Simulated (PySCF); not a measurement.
PySCF 2.14 output of an unrestricted PBE0 calculation on a single atom or ion in cc-pVDZ-X2C (9s8p6d4f1g, 100 functions), with the spin-free X2C one-electron Hamiltonian (Gaussian nucleus):

```
SCF conv_tol = 1e-09
number electrons alpha = 46  beta = 44
    C. Adamo and V. Barone.,  J. Chem. Phys. 110, 6158 (1999)
    M. Ernzerhof and G. E. Scuseria.,  J. Chem. Phys. 110, 5029 (1999)
cycle= 1 E= -27210.0730109125  delta_E= -0.00984  |g|= 0.0334  |ddm|= 0.422
cycle= 2 E= -27210.0733479414  delta_E= -0.000337  |g|= 0.0169  |ddm|= 0.0904
cycle= 3 E= -27210.0734371535  delta_E= -8.92e-05  |g|= 0.00571  |ddm|= 0.0532
cycle= 4 E= -27210.0734562703  delta_E= -1.91e-05  |g|= 0.00113  |ddm|= 0.0194
cycle= 5 E= -27210.0734760682  delta_E= -1.98e-05  |g|= 0.000932  |ddm|= 0.0288
cycle= 6 E= -27210.0734955956  delta_E= -1.95e-05  |g|= 0.000889  |ddm|= 0.0305
cycle= 7 E= -27210.0735448268  delta_E= -4.92e-05  |g|= 0.000847  |ddm|= 0.0828
cycle= 8 E= -27210.0736588297  delta_E= -0.000114  |g|= 0.00114  |ddm|= 0.275
cycle= 9 E= -27210.0736313762  delta_E= 2.75e-05  |g|= 0.000656  |ddm|= 0.0939
cycle= 10 E= -27210.0736531522  delta_E= -2.18e-05  |g|= 0.00151  |ddm|= 0.304
cycle= 11 E= -27210.0736701926  delta_E= -1.7e-05  |g|= 9.3e-05  |ddm|= 0.135
cycle= 12 E= -27210.0736709803  delta_E= -7.88e-07  |g|= 2.03e-05  |ddm|= 0.0266
cycle= 13 E= -27210.0736709807  delta_E= -3.24e-10  |g|= 6.54e-06  |ddm|= 9.55e-05
converged SCF energy = -27210.0736709807  <S^2> = 2.1006633  2S+1 = 3.0663746
```

The run itself started from symmetry-adapted Hartree-Fock orbitals and held the occupation by maximum overlap, on a logarithmic radial grid, so the iterations belong to that start.

Which element, charge and spin multiplicity is this?

Pa⁺ (protactinium, charge +1), multiplicity 3; the state was [Rn] 5f2 7s2, one real determinant.

⟨L²⟩ = 24.33 against 30 for a pure H term, so this real determinant mixes terms. Spin-orbit coupling, absent here, splits the open shell strongly. ⟨S²⟩ = 2.10 against 2.00 shows spin contamination.
